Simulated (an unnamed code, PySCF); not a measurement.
Gas-phase reaction R1 → P1 + P2, each structure at its B3LYP-D3(BJ)/def2-SVP stationary point, reached from a drawn start (curvature not checked).
R1, C5H14O2Si (SMILES CCO[SiH](C)OCC) (charge 0, multiplicity 1):
```xyz
22

C      3.4849    -0.8495     0.3416
C      2.1484    -0.4300    -0.2408
O      1.5462     0.5298     0.6118
Si     0.0074     1.1205     0.4482
C     -0.2095     2.0810    -1.1455
O     -1.0139    -0.1985     0.4590
C     -2.4187    -0.1792     0.3092
C     -2.9573    -1.5944     0.4124
H      4.1497     0.0220     0.4462
H      3.3448    -1.2933     1.3393
H      3.9775    -1.5912    -0.3073
H      2.2928    -0.0028    -1.2528
H      1.4843    -1.3069    -0.3505
H     -0.2228     1.9861     1.6353
H      0.5158     2.9086    -1.2039
H     -1.2207     2.5148    -1.2170
H     -0.0604     1.4303    -2.0227
H     -2.8808     0.4579     1.0894
H     -2.6982     0.2607    -0.6687
H     -2.6997    -2.0311     1.3895
H     -4.0531    -1.6056     0.2992
H     -2.5167    -2.2295    -0.3718
```
P1, C3H9O2Si (SMILES CCO[SiH](C)[O]) (charge 0, multiplicity 2):
```xyz
15

C      2.56916     0.14975     0.11100
C      1.12795     0.05692    -0.35235
O      0.28158    -0.13420     0.77244
Si    -1.29660    -0.63871     0.70532
C     -2.36684     0.48940    -0.35772
O     -1.49898    -2.12381    -0.04496
H      2.86904    -0.77884     0.62045
H      3.24269     0.31426    -0.74502
H      2.69178     0.98358     0.81932
H      1.00845    -0.78004    -1.06541
H      0.83759     0.98293    -0.88515
H     -1.73538    -0.70355     2.12086
H     -3.42900     0.21264    -0.28691
H     -2.06144     0.44552    -1.41404
H     -2.24002     1.52405     0.00206
```
P2: C2H5 (SMILES [CH2]C), charge 0, multiplicity 2.

P less R. No zero-point or thermal terms; singlets are restricted closed shells; open shells are unrestricted. One arrangement of each flexible species, with no search for the lowest.

Correlated levels freeze the cores. CBS(a, b) extrapolates the correlation energy as X⁻³ and adds the Hartree–Fock energy of set b.

Codes used: unnamed code; PySCF for the D3/D4 terms. All values are computed, each at the level named.

PBE/def2-TZVPP gives 92.29 kcal/mol for the reaction energy.

Q: How do the other levels lie against it? Give each less PBE: PBE-D3(BJ)/def2-TZVPP, r2SCAN/def2-TZVPP, PBE0/def2-TZVPP, wB97M-V/def2-TZVPP, MP2/CBS(cc-pV(T+d)Z, cc-pV(Q+d)Z), MP2/CBS(cc-pV(T+d)Z, cc-pV(Q+d)Z) + ΔCCSD(T)/cc-pV(D+d)Z.

A: PBE-D3(BJ)/def2-TZVPP 2.14; r2SCAN/def2-TZVPP -3.06; PBE0/def2-TZVPP 0.76; wB97M-V/def2-TZVPP 6.46; MP2/CBS(cc-pV(T+d)Z, cc-pV(Q+d)Z) 18.06; MP2/CBS(cc-pV(T+d)Z, cc-pV(Q+d)Z) + ΔCCSD(T)/cc-pV(D+d)Z 9.69 kcal/mol. 5 of 6 lie above PBE; the widest gap is to MP2/CBS(cc-pV(T+d)Z, cc-pV(Q+d)Z).
